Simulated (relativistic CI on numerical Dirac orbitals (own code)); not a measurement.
## Calculated levels, Fr43+

Calculated at this level of theory: Dirac-Coulomb-Breit CI, orbitals from a KLI potential per configuration, model QED (radiative potential, 1s self-energy scaled to tabulated hydrogen-like ionisation energies), unscaled Slater integrals (own radial code, finite nucleus).

Configuration list (outside the closed core [Ar] 3d10): 4s2 4p6 4d8, 4s2 4p6 4d7 4f, 4s2 4p5 4d9, 4s 4p6 4d9, 4s2 4p5 4d8 4f, 4s 4p6 4d8 4f, 4s2 4p6 4d7 5s, 4s2 4p6 4d6 4f 5s, 4s2 4p6 4d7 5p, 4s2 4p5 4d8 5s, 4s2 4p6 4d7 5f, 4p6 4d9 4f, 4s2 4p6 4d6 5s 5p, 4s 4p6 4d7 4f 5s, 4s2 4p5 4d8 5d, 4s2 4p6 4d7 6p, 4s 4p6 4d8 5p, 4s2 4p6 4d7 6f, 4s2 4p5 4d8 5g, 4p6 4d9 5p, 4s2 4p5 4d8 6s, 4p6 4d8 4f 5s, 4s2 4p6 4d7 7p, 4p6 4d10, 4p5 4d10 4f, 4p6 4d9 5s, 4p5 4d10 5s, 4p5 4d9 4f 5s. Double excitations out of closed p, d and f shells are left out; levels of such configurations are missing from the list, as are those of other unlisted configurations, and high levels can miss mixing partners. These lack a partner that the ground configuration has and come out too high: 4s2 4p5 4d8 5d, 4s2 4p5 4d8 5g, 4s2 4p5 4d8 6s.

The lowest level is 4s2 4p6 4d8 3F_4, with 85 % of that term; Hund's rules for 4s2 4p6 4d8 give 3F with J = 4, in agreement.

| No. | Configuration | Term | J | E (cm⁻¹) | % | jj configuration (%) |
| --- | --- | --- | --- | --- | --- | --- |
| 1 | 4s2 4p6 4d8 | 3F | 4 | 0 | 85 | 4d5/2^4 (99) |
| 2 | 4s2 4p6 4d8 | 1D | 2 | 37775 | 49 | 4d5/2^4 (99) |
| 3 | 4s2 4p6 4d8 | 3P | 0 | 126452 | 51 | 4d5/2^4 (98) |
| 4 | 4s2 4p6 4d8 | 3F | 3 | 320399 | 100 | 4d3/2^3 4d5/2^5 (100) |
| 5 | 4s2 4p6 4d8 | 3P | 2 | 360236 | 51 | 4d3/2^3 4d5/2^5 (99) |
| 6 | 4s2 4p6 4d8 | 3P | 1 | 378885 | 100 | 4d3/2^3 4d5/2^5 (100) |
| 7 | 4s2 4p6 4d8 | 1G | 4 | 381761 | 85 | 4d3/2^3 4d5/2^5 (99) |
| 8 | 4s2 4p6 4d8 | 3F | 2 | 671844 | 60 | 4d3/2^2 4d5/2^6 (99) |
| 9 | 4s2 4p6 4d8 | 1S | 0 | 778649 | 51 | 4d3/2^2 4d5/2^6 (98) |
| 10 | 4d7(2G) 4f | 3G° | 4 | 2051978 | 27 | 4d5/2^3 4f5/2 (95) |
| 11 | 4d7(2G) 4f | 3D° | 3 | 2059253 | 22 | 4d5/2^3 4f5/2 (77) |
| 12 | 4d7(4F) 4f | 5G° | 5 | 2063187 | 32 | 4d5/2^3 4f5/2 (89) |
| 13 | 4s2 4p5 4d9 | 1D° | 2 | 2071151 | 14 | 4d5/2^3 4f5/2 (70) |
| 14 | 4s2 4p6 4d7 4f | 3F° | 2 | 2083816 | 20 | 4d5/2^3 4f5/2 (91) |
| 15 | 4d7(4F) 4f | 5H° | 6 | 2088757 | 24 | 4d5/2^3 4f5/2 (88) |
| 16 | 4d7(4F) 4f | 3I° | 7 | 2098103 | 32 | 4d5/2^3 4f5/2 (96) |
| 17 | 4d7(2P) 4f | 3D° | 1 | 2100599 | 56 | 4d5/2^3 4f5/2 (92) |
| 18 | 4s2 4p5 4d9 | 3F° | 4 | 2102589 | 80 | 4p3/2^3 4d5/2^5 (80) |
| 19 | 4s2 4p5 4d9 | 1D° | 2 | 2113920 | 21 | 4p3/2^3 4d5/2^5 (41) |
| 20 | 4d7(2P) 4f | 3G° | 4 | 2115208 | 30 | 4d5/2^3 4f5/2 (92) |
| 21 | 4d7(2P) 4f | 3F° | 3 | 2126809 | 31 | 4d5/2^3 4f5/2 (87) |
| 22 | 4s2 4p5 4d9 | 3D° | 3 | 2135524 | 23 | 4d5/2^3 4f7/2 (48) |
| 23 | 4d7(2D) 4f | 3P° | 0 | 2150785 | 57 | 4d5/2^3 4f5/2 (97) |
| 24 | 4d7(4F) 4f | 3H° | 6 | 2158130 | 43 | 4d5/2^3 4f7/2 (88) |
| 25 | 4d7(4F) 4f | 5I° | 8 | 2167003 | 56 | 4d5/2^3 4f7/2 (99) |
| 26 | 4d7(2D) 4f | 3F° | 3 | 2174703 | 33 | 4d5/2^3 4f5/2 (90) |
| 27 | 4s2 4p6 4d7 4f | 3G° | 5 | 2176082 | 24 | 4d5/2^3 4f5/2 (70) |
| 28 | 4d7(2D) 4f | 3P° | 1 | 2183742 | 33 | 4d5/2^3 4f5/2 (84) |
| 29 | 4d7(4F) 4f | 5H° | 7 | 2184577 | 43 | 4d5/2^3 4f7/2 (95) |
| 30 | 4d7(4F) 4f | 3D° | 2 | 2185417 | 35 | 4d5/2^3 4f7/2 (91) |
| 31 | 4d7(2D) 4f | 3G° | 4 | 2193639 | 30 | 4d5/2^3 4f5/2 (77) |
| 32 | 4d7(2D) 4f | 3D° | 2 | 2197921 | 31 | 4d5/2^3 4f5/2 (85) |
| 33 | 4d7(2P) 4f | 3G° | 5 | 2220657 | 42 | 4d5/2^3 4f7/2 (70) |
| 34 | 4s2 4p5 4d9 | 1P° | 1 | 2239117 | 31 | 4p3/2^3 4d5/2^5 (59) |
| 35 | 4d7(2P) 4f | 3F° | 4 | 2243812 | 33 | 4d5/2^3 4f7/2 (81) |
| 36 | 4s2 4p6 4d7 4f | 3D° | 3 | 2251985 | 18 | 4d5/2^3 4f7/2 (41) |
| 37 | 4d7(2D) 4f | 3H° | 6 | 2262094 | 48 | 4d5/2^3 4f7/2 (96) |
| 38 | 4d7(2D) 4f | 3F° | 4 | 2280492 | 35 | 4d5/2^3 4f7/2 (68) |
| 39 | 4s2 4p6 4d7 4f | 3H° | 5 | 2284347 | 22 | 4d5/2^3 4f7/2 (56) |
| 40 | 4d7(4F) 4f | 5D° | 4 | 2286943 | 24 | 4d5/2^3 4f7/2 (79) |
| 41 | 4d7(2D) 4f | 3P° | 2 | 2295999 | 30 | 4d5/2^3 4f7/2 (92) |
| 42 | 4d7(2G) 4f | 3P° | 1 | 2299266 | 29 | 4d5/2^3 4f7/2 (62) |
| 43 | 4s2 4p6 4d7 4f | 3D° | 2 | 2302171 | 22 | 4d5/2^3 4f7/2 (48) |
| 44 | 4d7(2D) 4f | 3G° | 5 | 2318861 | 40 | 4d5/2^3 4f7/2 (94) |
| 45 | 4d7(2D) 4f | 3D° | 3 | 2320093 | 22 | 4d5/2^3 4f7/2 (72) |

Energies count from the lowest computed level; ° marks odd parity. Percentages are summed over parent terms; the parents shown are those of the largest component, closed shells are left out there. Filled j subshells are mostly left out of the jj labels.

The mean weight of the leading LS term, summed over parents, in these 45 levels is 41 %, and that of the leading jj configuration (from the same eigenvectors) 83 %, so jj coupling describes them better and the LS labels are nominal.

At this charge energies of transitions that change n are usually good to better than 1 %, and those within a shell (Δn = 0) to a few per cent.

LS names give the leading component of a level, which can be under half, so a name can repeat, a term be missing and a line seem to break the LS rules.

Cost: the run behind this took 4.2 s on one thread of Intel Xeon 6975P-C (Granite Rapids). The host was shared with other jobs.
